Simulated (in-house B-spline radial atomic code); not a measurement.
Whole-atom quantities along the 109-electron series, configuration [Rn] 5f14 6d7 7s2. Computed with a radial B-spline atomic code at the basis-set limit: non-relativistic Hartree-Fock, average of the configuration, point nuclei.

For ions that NIST doesn't list, the configuration is carried over from the isoelectronic series.

This level leaves out relativity, spin-orbit splitting included, which matters for heavy ions.

```
 ion    Z  E/Z² (Eh)  Σ<r²> (bohr²)  n(0)/Z³ (bohr⁻³)  Lamb diamagnetic shielding (ppm)  repulsion over attraction
  Mt  109    -3.2307         96.558           0.72577                           14824.4                    0.15668
 Ds+  110    -3.2417         80.748             0.726                           15001.9                    0.15617
Rg2+  111    -3.2525         71.246           0.72622                           15178.8                     0.1556
Cn3+  112          ?              ?                 ?                                 ?                          ?
Fl5+  114    -3.2844         54.708           0.72688                             15707                    0.15372
Mc6+  115    -3.2949         51.023            0.7271                           15882.5                    0.15305
Lv7+  116          ?              ?                 ?                                 ?                          ?
Ts8+  117    -3.3153         45.064           0.72753                           16232.9                    0.15168
Og9+  118    -3.3254         42.597           0.72773                           16407.8                    0.15098
```

Task: Fill in the row of Cn3+.

Result: E/Z² (Eh): -3.2633; Σ<r²> (bohr²): 64.411; n(0)/Z³ (bohr⁻³): 0.72645; Lamb diamagnetic shielding (ppm): 15355.2; repulsion over attraction: 0.155.

Task: Fill in the row of Lv7+.

Result: E/Z² (Eh): -3.3052; Σ<r²> (bohr²): 47.846; n(0)/Z³ (bohr⁻³): 0.72731; Lamb diamagnetic shielding (ppm): 16057.8; repulsion over attraction: 0.15237.

Task: With what power of Z does the column «Σ<r²> (bohr²)» change over this range?

Result: A fit of the logarithm of its size against log Z from Z = 109 to 118 has slope -9.82. Unscreened non-relativistic hydrogenic orbitals would give -2.

Run times: 9 timed runs behind this took 0.11 to 0.18 s of wall time each (median 0.13 s), on one thread (processor not recorded).
